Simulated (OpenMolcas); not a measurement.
# Pa4+: moving the ligands

Pa4+ with 7 ligands (chloride) in pentagonal bipyramidal coordination (D5h) at 2.73 Å. A charge of +0.429 e stands 2.6 Å behind each ligand. Ligand basis ANO-RCC-VDZP.

```yaml
Program: OpenMolcas
Method: "SS-CASPT2, IPEA 0.25 Eh, imaginary shift 0.1 Eh (closed shells correlated: 6s 6p and the ligand valence shells)"
Basis: ANO-RCC-VTZP [9s8p6d4f2g1h]
Scalar_Hamiltonian: DKH2, point nucleus
Active_space: 1 electron in 7 orbitals (5f)
State_averaging: 2S+1 = 2 odd, 7 roots
Spin-orbit_coupling: RASSI with atomic mean-field integrals over the reference wave functions
```

Runs around this geometry, states. Energies in cm-1 above the lowest state or level, χT in cm3 K/mol.

```csv
R (Å),Ground state,First state of that spin,First gap with spin-orbit (degeneracies),Width of lowest J,χT at 300 K
2.65,2S+1 = 2,1040,"1320 (2, 2)",1357,0.342
2.73,2S+1 = 2,880,"1160 (2, 2)",1166,0.377
2.85,2S+1 = 2,680,"920 (2, 2)",1164,0.418
```

Taking the width of the lowest J multiplet as R^-n, n = -ln(1164 / 1357) / ln(2.85 / 2.65) = 2.1 between the shortest and longest distance.

Over all roots computed the reference weight is 0.63 in R = 2.65, 0.63 in R = 2.73, 0.63 in R = 2.85; a low but even weight reflects the number of correlated electrons. Splittings of an f shell from a small cluster at a set distance can be off by tens of per cent, mostly too small. No measured value stands beside these numbers; the geometry was imposed, not optimised, and the real ion may take another.

A state without a sure symmetry label is named by its multiplicity alone.

Cost: 3 timed runs behind this (inputs of 8 atoms) took 8.7 to 11 min of wall time each, on one thread of Arm Neoverse V1 or Arm Neoverse V2. Launch command: `OMP_NUM_THREADS=1 MOLCAS_MEM=2457 MOLCAS_PROJECT=a pymolcas a.inp > a.log`. The hosts were shared with other jobs.
